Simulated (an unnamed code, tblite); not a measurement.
Species of one formula, C₆H₁₂MnN₂O₄ (sextet), each relaxed with PBE-D4/def2-SVP in the unnamed code.

The xTB rows come from tblite. Correlated methods freeze 17 core orbitals; core or outer-core shells of Mn are correlated, in sets that lack core-valence functions. Single mean-field runs in def2-TZVP are fitted with def2-universal-jkfit.

Other spin states weren't relaxed.

A: cis-Mn(NH3)2(malonaldehydate)2 (C6H12MnN2O4)

B: trans-Mn(NH3)2(malonaldehydate)2 (C6H12MnN2O4)

Estimate which lies lowest at each level, and how far above it the others are (kcal/mol).


```json
{"level": "GFN1-xTB", "A": "0.0", "B": "2.7"}
{"level": "GFN2-xTB", "A": "0.0", "B": "3.2"}
{"level": "HF/def2-TZVP", "A": "0.3", "B": "0.0"}
{"level": "PBE-D4/def2-SVP", "A": "0.6", "B": "0.0"}
{"level": "PBE-D4/def2-TZVP", "A": "0.5", "B": "0.0"}
{"level": "r2SCAN-D4/def2-TZVP", "A": "0.5", "B": "0.0"}
{"level": "PBE0-D4/def2-SVP", "A": "0.7", "B": "0.0"}
{"level": "PBE0-D4/def2-TZVP", "A": "0.8", "B": "0.0"}
{"level": "ωB97X-V/def2-TZVP", "A": "0.7", "B": "0.0"}
{"level": "RPA@PBE/def2-TZVP", "A": "1.1", "B": "0.0"}
{"level": "MP2/def2-TZVP", "A": "1.2", "B": "0.0"}
```
Point groups (tolerance 0.1 Å): A not assigned, B not assigned. A and B have the same bonds, so they are conformers or stereoisomers.
